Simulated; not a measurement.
Exchange energies: the exact (Fock) value of the Kohn-Sham orbitals and density-functional approximations, in hartree. Species: Re [Xe] 4f14 5d5 6s2; Eu22+ [Kr] 4d5; No [Rn] 5f14 7s2; Si3+ [Ne] 3s1; Ru3+ [Kr] 4d5. Calculated with a radial shooting solver on a logarithmic mesh with Libxc functionals: non-relativistic Kohn-Sham, exchange-only PBE, spin-polarised, spherical densities, point nucleus. Every spin shell is full or empty, so the densities are truly spherical. Functionals are evaluated on that one density, not self-consistently.

exact: Re -309.859; Eu22+ -207.798; No -511.644; Si3+ -19.4682; Ru3+ -128.305
LDA: Re -298.05; Eu22+ -197.86; No -494.47; Si3+ -17.827; Ru3+ -121.67
B88: Re -310.42; Eu22+ -207.79; No -512.13; Si3+ -19.472; Ru3+ -128.31
PBE: Re -309.13; Eu22+ -206.82; No -510.18; Si3+ -19.359; Ru3+ -127.71
PBEsol: Re -304.48; Eu22+ -203.13; No -503.55; Si3+ -18.757; Ru3+ -125.21
OPTX: Re -315.83; Eu22+ -210.64; No -523.01; Si3+ -19.471; Ru3+ -129.67
EV93: Re -308.68; Eu22+ -207.17; No -508.96; Si3+ -19.767; Ru3+ -128.02
SCAN: Re -310.31; Eu22+ -208.04; No -511.77; Si3+ -19.527; Ru3+ -128.54
r2SCAN: Re -309.58; Eu22+ -207.47; No -510.59; Si3+ -19.482; Ru3+ -128.19
MS2: Re -308.11; Eu22+ -206.48; No -508.37; Si3+ -19.504; Ru3+ -127.59
Tao-Mo: Re -307.59; Eu22+ -206.03; No -507.63; Si3+ -19.461; Ru3+ -127.29
MVS: Re -310.28; Eu22+ -207.84; No -511.92; Si3+ -19.430; Ru3+ -128.36

Timing: 5 timed runs behind this needed 0.16 to 0.51 s of wall time each (median 0.26 s), on one thread (processor not recorded).
